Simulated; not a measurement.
Species: Cm30+. Configuration: [Kr] 4d10 4f14 5s2 5p4.

All-electron calculation, scalar-relativistic Kohn-Sham, BLYP, spin-polarised, spherical densities, finite nucleus; open shells are filled with parallel spins first (spin-orbit coupling, left out, can overturn this in heavy ions); Fermi nuclear charge, rms radius 5.8153 fm. Program: a radial shooting solver on a logarithmic mesh with Libxc functionals.

Energy parts (hartree):
| part | energy |
|---|---|
| total | -30813.4198 |
| kinetic | 36944.3890 |
| electron-nucleus | -76488.5418 |
| Hartree | 9207.7939 |
| exchange-correlation | -477.0609 |

Orbitals (lengths in bohr, moments of r in powers of bohr; <r^-3> diverges for s and p1/2; r(max) is where P^2 peaks; r(90%) holds 90 % of the orbital's charge):
| orbital | occ. | eigenvalue (hartree) | r(90%) | r(max) | <r^-3> |
|---|---|---|---|---|---|
| 1s up | 1 | -4762.061 | 0.0238 | 0.007511 | - |
| 1s down | 1 | -4762.033 | 0.0238 | 0.007511 | - |
| 2s up | 1 | -931.0715 | 0.0841 | 0.04519 | - |
| 2s down | 1 | -931.0569 | 0.0841 | 0.04519 | - |
| 2p up | 3 | -767.7955 | 0.0829 | 0.03908 | 57080 |
| 2p down | 3 | -767.7738 | 0.0829 | 0.03908 | 57080 |
| 3s up | 1 | -261.3563 | 0.204 | 0.1282 | - |
| 3s down | 1 | -261.3389 | 0.204 | 0.1282 | - |
| 3p up | 3 | -216.4334 | 0.215 | 0.1319 | 14120 |
| 3p down | 3 | -216.4144 | 0.215 | 0.1319 | 14120 |
| 3d up | 5 | -179.9864 | 0.202 | 0.1080 | 1509 |
| 3d down | 5 | -179.9680 | 0.202 | 0.1080 | 1509 |
| 4s up | 1 | -90.32789 | 0.424 | 0.2838 | - |
| 4s down | 1 | -90.29747 | 0.424 | 0.2839 | - |
| 4p up | 3 | -75.53771 | 0.462 | 0.3049 | 3870 |
| 4p down | 3 | -75.50521 | 0.462 | 0.3049 | 3871 |
| 4d up | 5 | -61.57738 | 0.486 | 0.3066 | 383.7 |
| 4d down | 5 | -61.54079 | 0.485 | 0.3066 | 384.1 |
| 4f up | 7 | -47.20636 | 0.487 | 0.2623 | 89.00 |
| 4f down | 7 | -47.16841 | 0.486 | 0.2623 | 89.15 |
| 5s up | 1 | -41.55046 | 0.802 | 0.5658 | - |
| 5s down | 1 | -41.37884 | 0.801 | 0.5649 | - |
| 5p up | 3 | -36.22972 | 0.876 | 0.6182 | 1216 |
| 5p down | 1 | -36.04400 | 0.876 | 0.6174 | 1220 |

The highest occupied level is 5p down at -980.81 eV. For comparison, the ionisation energy in NIST's Atomic Spectra Database is 990 eV (theoretical). In exact Kohn-Sham theory the highest level is minus the ionisation energy, but local and semilocal functionals leave it too shallow, through self-interaction and a potential that decays too fast; potentials with the right tail come closer. The electron density at the nucleus is 9.657e+06 e/bohr^3 (large components only). Spin moment in Bohr magnetons: 2. The density falls to 0.001 e/bohr^3 at r = 1.40 bohr. Summed over all electrons, <r^2> = 6.687 bohr^2, which gives a Langevin (diamagnetic) susceptibility term of -5.3 x 10^-6 cm^3/mol. The spin density at the nucleus is -80.35 e/bohr^3 (1s -33.33, 2s 10.98, 3s 12.96, 4s 4.58, 5s -75.54).

Time and hardware: the calculation behind this needed 0.27 s of wall time on one thread (processor not recorded).
